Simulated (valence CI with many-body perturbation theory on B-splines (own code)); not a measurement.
**Level structure of Pa⁹⁺**

Calculated by relativistic CI+MBPT: four valence electrons over a frozen Dirac-Fock core [Xe] 4f14 5d10, radial functions for each j: 7 s, 7 p, 7 d, 7 f, 4 g, 2 h, with the one-electron correlation potential Σ1 (screened to all orders), the two-electron term Σ2, the three-electron term Σ3, Breit, model QED; selected single and double excitations, second order for the rest, scaled by the run's own slope (own B-spline code, finite nucleus).

No measured levels were compared; by estimate levels hold to about 250 cm⁻¹ or 0.2 % of their energy and the worst to 1 %, as in measured heavy ions of charge 2 to 7; those with d or f electrons hold less well. Among the levels kept, up to 350 cm⁻¹ of a level comes from second order outside the variational space, and about a tenth of that is noise between levels of different J, which matters for small intervals. Excitations out of the core, of the other parity, are not computed and may begin above about 64.2 eV (a cautious bound); beyond it only levels of the ground parity were kept, without lifetimes.

Levels 1 to 45 of 168, with energies above the lowest level, (6s^2 6p1/2^2) J=0. "Leading %" is the weight of the configuration and term that name the level; weights of strongly mixed levels are sums over their largest components and can fall short. In the jj column 3d3/2^4 stands for four electrons in 3d with j = 3/2.

```
No.  Configuration  Term  J  E (cm⁻¹)  Leading %               Leading jj  Second component
  1         6s²6p²    ³P  0         0         73      6s^2 6p1/2^2 (98 %)    26 % 6s²6p² ¹S
  2         6s²6p²    ³P  1     86103         99  6s^2 6p1/2 6p3/2 (99 %)                  
  3         6s²6p²    ¹D  2     92991         60  6s^2 6p1/2 6p3/2 (97 %)    38 % 6s²6p² ³P
  4        5f6s²6p    ³G  3    160770         70  5f5/2 6s^2 6p1/2 (99 %)   22 % 5f6s²6p ¹F
  5        5f6s²6p    ³F  2    168830         47  5f5/2 6s^2 6p1/2 (88 %)   24 % 5f6s²6p ¹D
  6        5f6s²6p    ³D  3    171920         47  5f7/2 6s^2 6p1/2 (98 %)   34 % 5f6s²6p ³F
  7        5f6s²6p    ³G  4    174530         45  5f7/2 6s^2 6p1/2 (98 %)   29 % 5f6s²6p ³F
  8         6s²6p²    ³P  2    187580         52      6s^2 6p3/2^2 (88 %)    36 % 6s²6p² ¹D
  9         6s²6p²    ¹S  0    204040         71      6s^2 6p3/2^2 (96 %)    26 % 6s²6p² ³P
 10          6s6p³   ⁵S°  2    243000         40  6s 6p1/2^2 6p3/2 (92 %)    39 % 6s6p³ ³P°
 11        5f6s²6p    ³F  3    253710         36  5f5/2 6s^2 6p3/2 (94 %)   35 % 5f6s²6p ¹F
 12        5f6s²6p    ³F  4    259010         49  5f5/2 6s^2 6p3/2 (54 %)   46 % 5f6s²6p ³G
 13        5f6s²6p    ³D  2    261270         51  5f5/2 6s^2 6p3/2 (96 %)   39 % 5f6s²6p ³F
 14        5f6s²6p    ³G  5    264410         98  5f7/2 6s^2 6p3/2 (98 %)                  
 15        5f6s²6p    ³D  3    264970         50  5f7/2 6s^2 6p3/2 (93 %)   25 % 5f6s²6p ¹F
 16        5f6s²6p    ³D  1    265680         98  5f5/2 6s^2 6p3/2 (98 %)                  
 17          6s6p³   ³D°  1    266740         43  6s 6p1/2^2 6p3/2 (88 %)    20 % 6s6p³ ³P°
 18        5f6s²6p    ¹G  4    271050         70  5f7/2 6s^2 6p3/2 (53 %)   20 % 5f6s²6p ³F
 19        5f6s²6p    ¹D  2    279280         64  5f7/2 6s^2 6p3/2 (94 %)   27 % 5f6s²6p ³D
 20        6s²6p6d   ³F°  2    310440         32  5f5/2 6s 6p1/2^2 (54 %)  24 % 5f6s6p² ⁵G°
 21        5f6s6p²   ⁵G°  3    317650         26  5f5/2 6s 6p1/2^2 (75 %)  20 % 5f6s6p² ³F°
 22          6s6p³   ³D°  2    318940         39  6s 6p1/2 6p3/2^2 (73 %)    34 % 6s6p³ ⁵S°
 23        6s²6p6d   ³F°  2    322310         28  6s^2 6p1/2 6d3/2 (45 %)  22 % 5f6s6p² ⁵G°
 24        5f6s6p²   ³F°  4    327060         27  5f7/2 6s 6p1/2^2 (92 %)  26 % 5f6s6p² ⁵D°
 25          6s6p³   ³D°  3    330610         51  6s 6p1/2 6p3/2^2 (51 %)  13 % 6s²6p6d ³F°
 26         5f²6s²    ³H  4    335060         92      5f5/2^2 6s^2 (92 %)     6 % 5f²6s² ¹G
 27        6s²6p6d   ³D°  1    337840         51  6s^2 6p1/2 6d3/2 (83 %)  20 % 6s²6p6d ¹P°
 28        5f6s6p²   ³G°  3    339490         27  5f7/2 6s 6p1/2^2 (64 %)  18 % 5f6s6p² ¹F°
 29         5f²6s²    ³H  5    340610         98  5f5/2 5f7/2 6s^2 (98 %)                  
 30         5f²6s²    ³F  2    341080         91      5f5/2^2 6s^2 (78 %)     7 % 5f²6s² ¹D
 31         5f²6s²    ³F  3    345160         98  5f5/2 5f7/2 6s^2 (98 %)                  
 32         5f²6s²    ³F  4    345830         54  5f5/2 5f7/2 6s^2 (90 %)    39 % 5f²6s² ¹G
 33         5f²6s²    ³H  6    345840         96      5f7/2^2 6s^2 (72 %)                  
 34        6s²6p6d   ³P°  2    349290         32  6s^2 6p1/2 6d5/2 (69 %)  19 % 6s²6p6d ³D°
 35          6s6p³   ³P°  0    351520         93  6s 6p1/2 6p3/2^2 (93 %)                  
 36        6s²6p6d   ³F°  3    352440         39  6s^2 6p1/2 6d5/2 (52 %)    33 % 6s6p³ ³D°
 37         5f²6s²    ¹G  4    352890         52      5f7/2^2 6s^2 (94 %)    43 % 5f²6s² ³F
 38         5f²6s²    ¹D  2    356780         59  5f5/2 5f7/2 6s^2 (69 %)    33 % 5f²6s² ³P
 39         5f²6s²    ³P  0    357950         94      5f5/2^2 6s^2 (75 %)     4 % 5f²6s² ¹S
 40         5f²6s²    ³P  1    360270         98  5f5/2 5f7/2 6s^2 (98 %)                  
 41         5f²6s²    ¹I  6    360350         96  5f5/2 5f7/2 6s^2 (72 %)                  
 42          6s6p³   ³P°  1    360620         36  6s 6p1/2 6p3/2^2 (82 %)    27 % 6s6p³ ³D°
 43         5f²6s²    ³P  2    364930         65      5f7/2^2 6s^2 (86 %)    31 % 5f²6s² ¹D
 44          6s6p³   ¹D°  2    365710         57  6s 6p1/2 6p3/2^2 (72 %)     9 % 6s6p³ ³D°
 45          6s6p³   ³S°  1    368980         32  6s 6p1/2 6p3/2^2 (88 %)    25 % 6s6p³ ¹P°
```

The ionisation energy to 6s²6p ²P°1/2 of the next ion comes out as 138.37 eV (NIST: 137 ± 2.2 eV (theoretical)). All 168 levels together are meant to be complete up to 517540 cm⁻¹.

Run time: the run behind this took 5.3 min of wall time on one thread of Intel Xeon at 2.3 GHz. The host was shared with other jobs.
